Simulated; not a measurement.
Values are calculated unless marked as measured or tabulated.
Species: V VI. Configuration: [Ar] (the NIST ground configuration). Code: a radial shooting solver on a logarithmic mesh with Libxc functionals. Model: scalar-relativistic Kohn-Sham, LDA (Slater exchange, Perdew-Wang correlation), spin-unpolarised, spherical densities, finite nucleus; Fermi nuclear charge, rms radius 3.6002 fm.

X-ray form factor f0, the Fourier transform of the density (f0(0) = 18):

sin(theta)/lambda (1/angstrom),f0 (electrons)
0.05,17.838
0.1,17.367
0.15,16.633
0.2,15.699
0.25,14.643
0.3,13.539
0.4,11.431
0.5,9.702
0.6,8.431
0.8,6.907
1,5.978
1.25,4.956
1.5,3.986
2,2.528

The calculation behind this took 1.8 s of wall time on one thread (processor not recorded).
